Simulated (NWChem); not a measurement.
System: Al$_{2}$H$_{2}$Br$_{4}$; SMILES of its parts [Br][AlH][Br].[AlH]([Br])[Br]

The following NWChem deck was run.

```
start job
memory heap 200 mb stack 900 mb global 1100 mb
geometry units angstroms noautoz
  Al     0.000000     1.287083     0.000000
  Al     0.000000    -1.287083     0.000000
  H      0.000000     0.000000     1.164455
  Br     1.985054     2.319437     0.000000
  Br    -1.985054     2.319437     0.000000
  H      0.000000     0.000000    -1.164455
  Br     1.985054    -2.319437     0.000000
  Br    -1.985054    -2.319437     0.000000
end
basis spherical
  * library 3-21g
end
dft
  xc pbe0
  iterations 150
  mulliken
end
task dft energy
```

Geometry: optimised at PBE0/def2-SVP. Not confirmed as a minimum by frequencies.

Give the results of this calculation. (PBE0/3-21G.) Quantities: basis functions; energy (Ha); highest occupied level (eV); orbital gap (eV).


```json
{
 "number_of_basis_functions": "118",
 "energy (Ha)": "-10729.29",
 "highest occupied level (eV)": "-8.66",
 "orbital gap (eV)": "6.55"
}
```
